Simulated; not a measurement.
`F[C@H](Cl)[Si@@H]1CO1`. Charge 0, multiplicity 1.

```tsv
atom	x (Å)	y (Å)	z (Å)
F1	1.807	1.742	-0.629
C2	0.827	0.856	-1.002
Cl3	-0.628	1.742	-1.481
Si4	0.448	-0.329	0.436
C5	-1.208	-0.977	0.716
O6	-0.688	0.137	1.540
H7	1.178	0.335	-1.897
H8	1.694	-0.946	0.935
H9	-1.382	-1.882	1.292
H10	-2.047	-0.678	0.091
```

Problem. What are the harmonic wavenumbers in cm⁻¹ at PBE0-D4/def2-TZVP (finite differences of forces, unscaled)? (Estimate.)

Solution. Computed: 49, 117, 161, 271, 326, 419, 554, 637, 726, 749, 775, 827, 841, 1045, 1073, 1112, 1136, 1211, 1325, 1459, 2266, 3079, 3104, 3190.

Problem. Is this a minimum?

Solution. Yes, all 24 modes are real.

Problem. Give the ideal-gas thermochemistry at 298.15 K and 1 bar (rigid rotor, harmonic oscillator; point group C1, symmetry number 1).

Solution. Zero-point energy 158.2 kJ/mol; H(298) − E = 179.1 kJ/mol; entropy 356.5 J/(mol·K), of which translation 169.2, rotation 117.5, vibration 69.8; G(298) − E = 72.8 kJ/mol. Modes under 100 cm⁻¹ are hindered rotations or soft bends, so the harmonic entropy is rough.

Wall times of runs on this molecule (10 atoms): PBE0-D4/def2-TZVP relaxation, 54 s; PBE0-D4/def2-TZVP vibrational analysis, 4.3 min. They ran on 4 threads of Intel Xeon Platinum 8259CL. The hosts were shared, so the times are rough. The program was a development build.
